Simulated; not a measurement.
Program: an electronic-structure code. Geometries: PBE0-D4/def2-TZVP. ΔE: electronic, gas phase. CBS: MP2 limit from def2 TZ/QZ plus the TZ coupled-cluster correction, frozen cores. This one scheme is used for every species. Functionals use def2-TZVPP. Each species was taken in one conformer, which may not be the lowest.

Consider the formal hydrolysis of a B–C bond: `BCBCC` + H₂O → `BO` + `CBCC`.

```tsv
level	ΔE (kJ/mol)
ωB97X-V	-127.7
B2PLYP	-132.3
```

What does CCSD(T)/CBS give? (Best estimate.)

Computed: -121.6 kJ/mol. The listed levels differ from it by -6.1, -10.7 kJ/mol.

Largest T1 diagnostic among the species: 0.014.

In def2-TZVPP, CCSD(T) changes the Hartree–Fock value by +10.6 kJ/mol (the triples alone add +0.8 kJ/mol) and MP2 changes it by +11.9 kJ/mol. The D4 term adds +3.5 kJ/mol with B3LYP and +2.0 kJ/mol with PBE0; it sums over pairs of atoms, weighted by their polarisabilities, and B3LYP, whose exchange is more repulsive, gets the larger term.

B3LYP here is the variant with VWN-RPA as its local correlation; programs differ in this.

CCSD(T)/CBS has its own doubt, a few kJ/mol and more with outer-core shells, so smaller differences from it don't rank the levels.

Wall times of runs on species here (3 to 15 atoms): PBE0-D4/def2-TZVPP single point (4 runs), 0.2 to 3.3 s each; CCSD(T)/def2-TZVPP single point (4 runs), 0.3 s to 13 min each. They ran on 2 to 4 threads of Arm Neoverse V1 (where recorded). Some hosts were shared, so the times are rough. The program was a development build.
